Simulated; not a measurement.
Reactions of C₂H₆F₂Sn (`C[CH](F)[SnH2][F]`).

Isolated molecules relaxed with PBE0-D4/def2-TZVP; ΔE leaves out vibrations. CBS: MP2 limit from def2 TZ/QZ plus the TZ coupled-cluster correction, frozen cores. This one scheme is used for every species. DFT in def2-TZVPP. Elements past krypton have def2 core potentials. For As, I, Sn outer-core shells are correlated without core-valence functions, which leaves a few kJ/mol of doubt a bond. Scalar relativity is left out up to krypton. One conformer a species, not always the lowest.

| reaction | PBE0-D4 (kJ/mol) | B2PLYP (kJ/mol) | ωB97X-V (kJ/mol) | CCSD(T)/CBS(def2) (kJ/mol) |
| --- | --- | --- | --- | --- |
| `C[CH](F)[SnH2][F]` + `[AsH3]` → `[F][SnH2][AsH2]` + `CCF` | -99 | -97 | -91 | -95 |
| `C[CH](F)[SnH2][F]` + H–F → `CC(F)F` + `[F][SnH3]` | -4 | -7 | -12 | 11 |
| `C[CH](F)[SnH2][F]` + `O[SiH2]O[SiH](O)O` → `CO[SiH2]O[SiH](O)O` + `F[CH2][SnH2][F]` | 68 | 64 | 64 | 71 |
| `C[CH](F)[SnH2][F]` + `N[Si](O)(F)Cl` → `CO[Si](N)(F)Cl` + `F[CH2][SnH2][F]` | 67 | 64 | 62 | 70 |
| `C[CH](F)[SnH2][F]` + CH₃NH₂ → `C[NH][SnH2][F]` + `CCF` | -37 | -44 | -42 | -43 |
| `C[CH](F)[SnH2][F]` + `F[CH2][AlH2]` → `F[CH2][SnH2][F]` + `C[CH](F)[AlH2]` | 8 | 7 | 7 | 9 |
| `C[CH](F)[SnH2][F]` + `BN` → `[NH2][SnH2][F]` + `BC(C)F` | 115 | 111 | 108 | 110 |
| `C[CH](F)[SnH2][F]` + `BCC(C)=S` → `B[CH2][SnH2][F]` + `CC(=S)C(C)F` | -57 | -58 | -55 | -62 |
| `C[CH](F)[SnH2][F]` + `C=C` → `C=[CH][SnH2][F]` + `CCF` | -22 | -25 | -22 | -23 |
| `C[CH](F)[SnH2][F]` + `N[SiH2]I` → `[F][SnH2][I]` + `CC(F)[SiH2]N` | -27 | -29 | -30 | -29 |

Largest T1 diagnostic: 0.015, for `BCC(C)=S`.

Wall times of runs on species here (2 to 15 atoms): PBE0-D4/def2-TZVPP single point (27 runs), 0.15 to 16 s each on 2 to 4 threads, plus one NVIDIA H100 GPU for 3 of the runs; PBE0-D4/def2-TZVP vibrational analysis (19 runs), 1.2 s to 2.9 min each on 2 to 4 threads. They ran on various AMD EPYC, Arm Neoverse and Intel Xeon processors (where recorded). Some hosts and some GPUs were shared with other jobs. The program was a development build.
